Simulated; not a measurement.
## Two structures, one formula

The two ends of one reaction step of CH₇BN₂, singlet (PBE0-D4/def2-TZVP).

A:

```
11
angstrom
B 0.1621 -0.0814 0.0988
N 1.4632 0.4114 -0.1634
N -0.0217 -1.2099 0.9338
H 0.7260 -1.7243 1.3639
C -1.0917 0.6155 -0.5678
H 2.3071 0.0022 0.1958
H 1.6223 1.2099 -0.7488
H -0.9316 -1.5786 1.1384
H -1.9955 0.5216 0.0400
H -1.3108 0.1531 -1.5364
H -0.9296 1.6804 -0.7543
```

B:

```
11
angstrom
B -0.1755 -0.2971 0.3027
N 1.4237 0.0338 0.0970
N -0.2595 -1.2082 1.2735
H 1.8228 -0.5877 0.8012
C -1.0931 0.5364 -0.6784
H 1.7863 -0.2053 -0.8214
H 1.6817 0.9956 0.2978
H -1.1892 -1.5219 1.5235
H -2.1470 0.3002 -0.5219
H -0.8700 0.3353 -1.7335
H -0.9803 1.6188 -0.5404
```

Program: an electronic-structure code. Basis: def2-TZVPP. Cores are frozen in the correlated methods. B3LYP uses VWN-RPA correlation.

(1) Which structure is lower at CCSD(T), and by how much? (An estimate is asked for; the value comes from the calculation.)

No T1 diagnostic of these runs exceeds 0.013.

## Answers

(1) Computed: A, by 1.991 eV (electronic energy, against the other). By their contacts, A is CH₇BN₂ ([CH3][B]([NH2])[NH2]) and B is CH₇BN₂ ([CH3][B]([NH])[NH3]).

All methods give the same order:

```json
{"method": "SPW92", "E(B) − E(A) (eV)": "1.987"}
{"method": "PBE-D4", "E(B) − E(A) (eV)": "1.929"}
{"method": "BLYP-D4", "E(B) − E(A) (eV)": "1.932"}
{"method": "r2SCAN-D4", "E(B) − E(A) (eV)": "2.034"}
{"method": "B97M-V", "E(B) − E(A) (eV)": "2.036"}
{"method": "PBE0-D4", "E(B) − E(A) (eV)": "2.060"}
{"method": "B3LYP-D4", "E(B) − E(A) (eV)": "2.048"}
{"method": "r2SCAN0-D4", "E(B) − E(A) (eV)": "2.120"}
{"method": "BHLYP-D4", "E(B) − E(A) (eV)": "2.189"}
{"method": "CAM-B3LYP-D4", "E(B) − E(A) (eV)": "2.118"}
{"method": "wB97X-V", "E(B) − E(A) (eV)": "2.097"}
{"method": "wB97M-V", "E(B) − E(A) (eV)": "2.049"}
{"method": "B2PLYP", "E(B) − E(A) (eV)": "2.031"}
{"method": "PBE-QIDH", "E(B) − E(A) (eV)": "2.097"}
{"method": "RPA on PBE", "E(B) − E(A) (eV)": "1.941"}
{"method": "HF", "E(B) − E(A) (eV)": "2.326"}
{"method": "MP2", "E(B) − E(A) (eV)": "1.999"}
{"method": "CCSD", "E(B) − E(A) (eV)": "2.061"}
{"method": "CCSD(T)", "E(B) − E(A) (eV)": "1.991"}
```

Labels in which every atom is bracketed show which atoms are joined, not bond orders.

For scale, one of the runs: CCSD(T)/def2-TZVPP, 222 basis functions, launched by `dft run in.yaml --threads 4 --pin off --events-out ev --progress --plain --max-ram 9574MiB`. The run took 74 s on 4 CPU threads of an Intel Xeon (shared host), with 3.7 GiB of host memory at its peak.
